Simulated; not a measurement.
Reaction (ligand exchange at a B–C bond): `BC(=C)CC` + `O[SiH](S)Cl` → `BO[SiH](S)Cl` + `C=CCC`

Isolated molecules relaxed with PBE0-D4/def2-TZVP; ΔE leaves out vibrations. CCSD(T)/CBS is the MP2 limit (def2-TZVPP, def2-QZVPP) plus CCSD(T) − MP2 in def2-TZVPP, frozen cores. Functionals use def2-TZVPP. B3LYP here is the variant with VWN-RPA as its local correlation; programs differ in this. Each species was taken in one conformer, which may not be the lowest.

`BC(=C)CC`:

Cartesian coordinates in Å:
```
B 1.647 0.040 0.782
C 0.456 -0.558 0.010
C 0.239 -1.877 0.131
C -0.420 0.298 -0.863
C -1.243 1.289 -0.049
H 1.958 1.191 0.660
H 2.290 -0.662 1.508
H -0.557 -2.388 -0.408
H 0.862 -2.489 0.775
H 0.211 0.854 -1.566
H -1.085 -0.330 -1.466
H -1.920 0.767 0.631
H -1.842 1.932 -0.698
H -0.596 1.932 0.553
```

`O[SiH](S)Cl`:

```xyz
7

O    -0.240   -0.052   -1.668
Si   -0.398    0.166   -0.063
S     1.509    0.658    0.741
Cl   -1.093   -1.514    0.893
H     0.423   -0.675   -1.976
H    -1.413    1.218    0.104
H     1.211    0.199    1.968
```

`BO[SiH](S)Cl`:

```xyz
9

B     1.000    0.931    1.433
O     0.120    0.874    0.408
Si   -0.706   -0.261   -0.429
S     0.103   -0.193   -2.381
Cl   -0.497   -2.118    0.403
H     1.334   -0.074    1.995
H     1.414    2.010    1.743
H    -2.140    0.073   -0.376
H    -0.629   -1.242   -2.796
```

`C=CCC`:

```xyz
12

C     0.311   -1.960   -0.182
C    -0.310   -0.877    0.263
C    -0.392    0.427   -0.457
C     0.227    1.572    0.339
H     0.811   -1.967   -1.146
H     0.341   -2.877    0.394
H    -0.796   -0.912    1.239
H     0.097    0.337   -1.431
H    -1.445    0.661   -0.655
H    -0.257    1.680    1.313
H     1.290    1.393    0.515
H     0.124    2.521   -0.191
```

```tsv
level	ΔE (eV)
ωB97M-V	-1.14
B2PLYP	-1.17
B3LYP	-1.18
HF/def2-TZVPP	-1.27
```

Problem. What does CCSD(T)/CBS give? (Estimate.)

Solution. The calculation gave: -1.12 eV. The listed levels differ from it by -0.02, -0.05, -0.06, -0.15 eV.

Largest T1 diagnostic among the species: 0.012.

In def2-TZVPP, CCSD(T) changes the Hartree–Fock value by +0.13 eV (the triples alone add +0.03 eV) and MP2 changes it by +0.16 eV.

CCSD(T)/CBS has its own doubt, a few kJ/mol and more with outer-core shells, so smaller differences from it don't rank the levels.

Wall-clock times of runs on species here (7 to 14 atoms): PBE0-D4/def2-TZVPP single point (4 runs), 1.1 to 4.2 s each on 2 to 4 threads; B97M-V/def2-TZVPP single point (2 runs), 5.5 to 12 s each on 2 threads; wB97M-V/def2-TZVPP single point (4 runs), 3.8 to 15 s each on 2 to 4 threads; PBE0-D4/def2-TZVP relaxation (4 runs), 12 to 45 s each on 2 to 4 threads; CCSD(T)/def2-TZVPP single point (4 runs), 30 s to 3.5 min each on 2 to 4 threads; PBE0-D4/def2-TZVP vibrational analysis (2 runs), 1.8 min each on 2 threads. They ran on AMD EPYC 9R45 or Arm Neoverse V1 (where recorded). Some hosts were shared, so the times are rough. The program was a development build.
